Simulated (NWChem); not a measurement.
Isomers of C2H5FOSi, each optimised at PBE0/def2-SVP with NWChem, gas phase unless a solvent is named. Flexible species stand in one conformer each, which need not be the lowest.  Relative energies count from the lowest isomer at each level and are electronic, without zero-point energy, on those geometries.

A: F[SiH]1COC1
B: F[C@@H]1CO[SiH2]1
C: F/C=C/O[SiH3]
D: [Si@@H]1(CCO1)F

Question: Which isomer is lowest, and do the levels agree? Levels: PBE0/def2-SVP; PBE/def2-TZVP; B3LYP/def2-TZVP; PBE0/def2-TZVP; BLYP/def2-TZVP; TPSSh/def2-TZVP; CAM-B3LYP/def2-TZVP.

Answer: All put D lowest.
```tsv
quantity	A	B	C	D
relative energy, PBE0/def2-SVP (kcal/mol)	40.2	55.8	60.0	0.0
relative energy, PBE/def2-TZVP (kcal/mol)	40.8	59.4	63.6	0.0
relative energy, B3LYP/def2-TZVP (kcal/mol)	42.9	60.9	61.3	0.0
relative energy, PBE0/def2-TZVP (kcal/mol)	42.9	60.6	66.7	0.0
relative energy, BLYP/def2-TZVP (kcal/mol)	41.1	59.8	58.1	0.0
relative energy, TPSSh/def2-TZVP (kcal/mol)	41.6	58.8	62.0	0.0
relative energy, CAM-B3LYP/def2-TZVP (kcal/mol)	43.9	61.5	63.7	0.0
```
